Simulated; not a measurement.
## A basis-limit estimate, worked out

An elementary step of CH₈OSi₂, closed shell (Si₂H₄ ([SiH][SiH3]) + CH₄O ([CH3][OH]) → CH₈OSi₂ ([CH3][O][SiH2][SiH3]); bonds formed: Si1–H3; dative contacts that become bonds: Si1–O4; bonds broken: H3–O4). “Start” is the structure reached by relaxing down from the saddle towards the reactants; PBE0-D4/def2-TZVP structures. The saddle:

Si1  (-1.411, -0.413, 0.196)
Si2  (0.443, -1.822, -0.141)
H3  (-1.676, 1.085, -0.385)
O4  (-0.777, 1.341, 0.462)
C5  (0.456, 1.702, -0.139)
H6  (-1.872, -0.770, 1.577)
H7  (1.177, -1.482, -1.392)
H8  (1.426, -1.832, 0.980)
H9  (-0.105, -3.200, -0.288)
H10  (1.275, 1.228, 0.410)
H11  (0.500, 1.378, -1.185)
H12  (0.564, 2.786, -0.095)
(Å)

Computed with an electronic-structure code (basis: def2-TZVPP and def2-QZVPP); correlated methods freeze the cores.

Energies in eV:

| quantity | saddle | start |
| --- | --- | --- |
| Hartree–Fock, triple zeta (X = 3) | -18917.13217 | -18918.74161 |
| Hartree–Fock, quadruple zeta (X = 4) | -18917.77585 | -18919.37266 |
| MP2 correlation, X = 3 | -19.02558 | -18.34267 |
| MP2 correlation, X = 4 | -20.36542 | -19.67617 |
| CCSD(T) correlation, X = 3 | -21.27544 | -20.70623 |

Work out the barrier at the basis limit: extrapolate Hartree–Fock as E(X) = E∞ + A exp(−7.88 √X) and the MP2 correlation as E(X) = E∞ + B X^−2.97 (the exponents that Neese and Valeev fitted for def2-TZVPP and QZVPP), then add CCSD(T) − MP2 in triple zeta.

Each step is linear, so take the differences first (saddle − start): Hartree–Fock 1.60944 (X = 3) and 1.59681 (X = 4); MP2 correlation -0.68291 and -0.68925; CCSD(T) correlation -0.56921.
Two points give E∞ = E(4) + w [E(4) − E(3)], with w = 1/(exp(7.88 (2 − √3)) − 1) = 0.1377 for Hartree–Fock and w = 1/((4/3)^2.97 − 1) = 0.7407 for the correlation.
Hartree–Fock: 1.59681 + 0.1377 × (-0.01263) = 1.5951 eV.
MP2 correlation: -0.68925 + 0.7407 × (-0.00634) = -0.6939 eV.
CCSD(T) − MP2: -0.56921 − (-0.68291) = 0.1137 eV.
Sum: 1.5951 + (-0.6939) + 0.1137 = 1.0149 eV, or 23.40 kcal/mol. Plain CCSD(T) in triple zeta gives 1.0402 eV, so the larger basis shifts the result by -0.0253 eV.

The T1 diagnostic stays at or below 0.016. The restricted Hartree–Fock reference is unstable towards an unrestricted one at one or more of these structures.

Losses and insertions of silylenes and their heavier kin drive the gas-phase chemistry of silicon and germanium vapour deposition.

Labels in which every atom is bracketed show which atoms are joined, not bond orders.

For scale, one of the runs: CCSD(T)/def2-TZVPP, 258 basis functions (an equivalent command: `dft run in.yaml --threads 4`). Time: 100 s of wall clock on 4 CPU threads; the host was shared. Peak host memory: 5.6 GiB.
